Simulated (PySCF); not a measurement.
Atom-mapped SMILES (the numbers label the heavy atoms): `[F:1][CH:2]([F:3])[c:4]1[cH:5][cH:6][cH:7][cH:8][c:9]1[Br:10]`; H(Xn) means a hydrogen on atom n.

All values are calculated (PySCF 2.14): shieldings: GIAO PBE0/pcSseg-1, PBE0-D3(BJ)/def2-SVP geometry. Non-relativistic Hamiltonian, single conformer, rapidly exchanging positions averaged, no solvent model.

Problem. Predict the 2D correlation tables (HSQC, COSY, HMBC).

Solution. 

HSQC (one-bond C–H):
```csv
δH,δC
7.92 (H(C5)),133.0 (C5)
7.69 (H(C8)),139.3 (C8)
7.50 (H(C6)),132.6 (C6)
7.49 (H(C7)),136.6 (C7)
6.84 (H(C2)),115.0 (C2)
```

COSY cross peaks (H two or three bonds apart, from the bond graph; peaks can be absent where the dihedral angle is near 90°):
```csv
δH,δH
7.92 (H(C5)),7.50 (H(C6))
7.69 (H(C8)),7.49 (H(C7))
7.50 (H(C6)),7.49 (H(C7))
```

HMBC (two and three bonds, from the bond graph):
```csv
δH,δC
7.92 (H(C5)),"142.0 (C9), 141.4 (C4), 136.6 (C7), 132.6 (C6), 115.0 (C2)"
7.69 (H(C8)),"142.0 (C9), 141.4 (C4), 136.6 (C7), 132.6 (C6)"
7.50 (H(C6)),"141.4 (C4), 139.3 (C8), 136.6 (C7), 133.0 (C5)"
7.49 (H(C7)),"142.0 (C9), 139.3 (C8), 133.0 (C5), 132.6 (C6)"
6.84 (H(C2)),"142.0 (C9), 141.4 (C4), 133.0 (C5)"
```

Referencing at the same level of theory: TMS for ¹H (σref 31.27), ¹³C (σref 184.41).

Spin–orbit coupling is missing: it shields a carbon bonded to bromine, so the measured shift of such a carbon is lower than the computed one. Shifts are as computed. Against solution values, carbons near 30 ppm lie about +2 ppm off and those near 130 ppm about +5 ppm; carbons on Br a further +13 ppm. Of 1211 compounds with measured shifts, 218 miss one by over three times the rms of a fit or turn the order of signals round; such compounds aren't used in these exercises.

Cost: the PBE0/pcSseg-1 NMR shielding run behind this (15 atoms in its input) took 76 s on one thread (processor not recorded).
